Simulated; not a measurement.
All-electron atom: Eu IV in [Xe] 4f6. Calculated with a radial shooting solver on a logarithmic mesh with Libxc functionals: Dirac Kohn-Sham, exchange-only B88, spin-unpolarised, spherical densities, finite nucleus; open shells fill j = l - 1/2 first; Fermi nuclear charge, rms radius 5.1115 fm.

Spin-orbit splittings of the eigenvalues, e(l+1/2) - e(l-1/2), with zeta = 2 splitting/(2l+1) and mean radii in bohr:

| shell | occ. | splitting (eV) | zeta (eV) | <r> j=l-1/2 | <r> j=l+1/2 |
|---|---|---|---|---|---|
| 2p | 6 | 648.2 | 432.2 | 0.07906 | 0.08580 |
| 3p | 6 | 132.1 | 88.06 | 0.2388 | 0.2517 |
| 3d | 10 | 28.74 | 11.50 | 0.2236 | 0.2276 |
| 4p | 6 | 29.28 | 19.52 | 0.5783 | 0.6074 |
| 4d | 10 | 5.273 | 2.109 | 0.6459 | 0.6562 |
| 4f | 6 | 0.6750 | 0.1929 | 0.8767 | 0.8876 |
| 5p | 6 | 4.197 | 2.798 | 1.503 | 1.588 |
| 5d | 0 | 0.4066 | 0.1627 | 2.197 | 2.233 |

Run time: the run behind this took 0.2 s (wall time) on one thread (processor not recorded).
